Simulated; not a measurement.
Gas-phase electronic energies from the program, PBE0-D4/def2-TZVP geometries. CBS: MP2 limit from def2 TZ/QZ plus the TZ coupled-cluster correction, frozen cores. Functionals use def2-TZVPP. For V outer-core shells are correlated without core-valence functions, which leaves a few kJ/mol of doubt a bond. Scalar relativity is left out up to krypton. Each species was taken in one conformer, which may not be the lowest.

Reaction (redistribution): `[O]=[V]([OH])([OH])[F]` + `C[O][AlH][Cl]` → `[O]=[V]([OH])([OH])[Cl]` + `C[O][AlH][F]`

```
             level  ΔE (kJ/mol)  difference from CCSD(T)/CBS
           BLYP-D4        -15.1                          6.7
      CAM-B3LYP-D4        -12.2                          9.6
            B2PLYP        -26.1                         -4.3
            revPBE         -8.3                         13.5
            r2SCAN        -10.3                         11.5
              PBE0        -10.6                         11.2
RPA@PBE/def2-TZVPP        -19.1                          2.7
     CCSD/def2-SVP         -6.6                         15.2
   CCSD/def2-TZVPP        -16.8                          5.0
      HF/CBS(def2)         -9.0                         12.8
       CCSD(T)/CBS        -21.8                            0
```

Largest T1 diagnostic among the species: 0.032, so the coupled-cluster value is less sure than usual.

At CCSD(T), def2-SVP lies +11.5 kJ/mol from the extrapolated value and def2-TZVPP +1.0 kJ/mol. In def2-TZVPP, CCSD(T) changes the Hartree–Fock value by −13.8 kJ/mol (the triples alone add −4.0 kJ/mol) and MP2 changes it by −36.6 kJ/mol.

CCSD(T)/CBS has its own doubt, a few kJ/mol and more with outer-core shells, so smaller differences from it don't rank the levels.

Wall times of runs on species here (7 to 8 atoms): BLYP-D4/def2-TZVPP single point (4 runs), 1.7 to 3 s each; PBE0-D4/def2-TZVPP single point (4 runs), 2.5 to 4.3 s each; B3LYP-D4/def2-TZVPP single point (4 runs), 3.7 to 6 s each; CCSD(T)/def2-SVP single point (4 runs), 2 to 9 s each; PBE0-D4/def2-TZVP vibrational analysis (4 runs), 91 s to 2.5 min each; CCSD(T)/def2-TZVPP single point (4 runs), 38 s to 4 min each. They ran on 2 to 4 threads of Arm Neoverse V1 (where recorded). Some hosts were shared, so the times are rough. The program was a development build.
